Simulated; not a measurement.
Gas-phase electronic energies from the program, PBE0-D4/def2-TZVP geometries. CCSD(T)/CBS is the MP2 limit (def2-TZVPP, def2-QZVPP) plus CCSD(T) − MP2 in def2-TZVPP, frozen cores. This one scheme is used for every species, atoms too. Functionals use def2-TZVPP. Open shells (•) are unrestricted, without spin–orbit coupling. Spin–orbit coupling would lower the free atoms: a little for C, Cl; strongly for Sn. Elements past krypton have def2 core potentials. Bonds to Sn are less sure, by a few kJ/mol each and by 10 to 20 or more in all where they break to atoms, as the def2 sets lack core-valence functions.

Reaction (atomization): `C#C[CH](Cl)[SnH3]` → 3 C• + Cl• + 5 H• + Sn•

Task: What is ΔE at CCSD(T)/CBS? (Best estimate.)

Result: the program gave: +3446.1 kJ/mol.

Task: What do these levels give: PBE-D4, ωB97M-V, PBE0, CCSD/def2-TZVPP, CCSD(T)/def2-TZVPP, MP2/def2-QZVPP? (An estimate is asked.)

Result: Computed: PBE-D4 3524.6, ωB97M-V 3442.0, PBE0 3431.8, CCSD/def2-TZVPP 3284.2, CCSD(T)/def2-TZVPP 3354.3, MP2/def2-QZVPP 3464.9 kJ/mol.

Largest T1 diagnostic among the species: 0.013.

In def2-TZVPP, CCSD(T) changes the Hartree–Fock value by +928.6 kJ/mol (the triples alone add +70.1 kJ/mol) and MP2 changes it by +985.0 kJ/mol; breaking electron pairs costs correlation energy, which Hartree–Fock lacks. From PBE to PBE0 (25 % exact exchange), in def2-TZVPP and without D4, ΔE moves by −67.1 kJ/mol: exact exchange takes away binding that semilocal exchange gives to molecules.

For atomizations the MP2-based limit and the directly extrapolated one differ by several kJ/mol either way, and by 10 to 25 for some Ge, Se and Sn compounds, so smaller differences from it don't rank the levels.

Wall-clock times of runs on species here (10 atoms): PBE-D4/def2-TZVPP single point, 2.4 s; PBE0-D4/def2-TZVPP single point, 2.9 s; wB97M-V/def2-TZVPP single point, 11 s; MP2/def2-QZVPP single point, 18 s; PBE0-D4/def2-TZVP relaxation, 35 s; CCSD(T)/def2-TZVPP single point, 3.1 min. They ran on 4 threads of Arm Neoverse V2. The hosts were shared with other jobs. The program was a development build.
